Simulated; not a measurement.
The mean radii <r> (bohr) of the occupied orbitals of an atom or ion are listed with their occupations. All-electron calculation, scalar-relativistic Kohn-Sham, LDA (Slater exchange, VWN5 correlation), spin-polarised, spherical densities, finite nucleus; Fermi nuclear charge, rms radius of each element as measured or else 0.836 A^(1/3) + 0.57 fm. Program: a radial shooting solver on a logarithmic mesh with Libxc functionals.

orbital  occ.      <r>
1s up       1  0.01261
1s down     1  0.01261
2s up       1  0.05286
2s down     1  0.05286
2p up       3  0.04998
2p down     3  0.04998
3s up       1   0.1363
3s down     1   0.1363
3p up       3   0.1416
3p down     3   0.1416
3d up       5   0.1291
3d down     5   0.1291
4s up       1   0.2911
4s down     1   0.2910
4p up       3   0.3141
4p down     3   0.3140
4d up       5   0.3220
4d down     5   0.3218
4f up       7   0.3080
4f down     7   0.3076
5s up       1   0.5490

Name the element and its charge. Open shells, if any, are filled with parallel spins first.

Answer. Z = 97, berkelium, charge +36: Bk36+ in [Kr] 4d10 4f14 5s1. The 1s radius gives Z: for a bare nucleus <r> = (2 gamma + 1)/(2Z) with gamma = sqrt(1 - (Z/c)^2), 0.01244 bohr for Z = 97, and screening makes it slightly larger (0.01261 here). The occupations add up to 61, and the charge is Z minus that.

The calculation behind this needed 0.22 s (wall time) on one thread (processor not recorded).
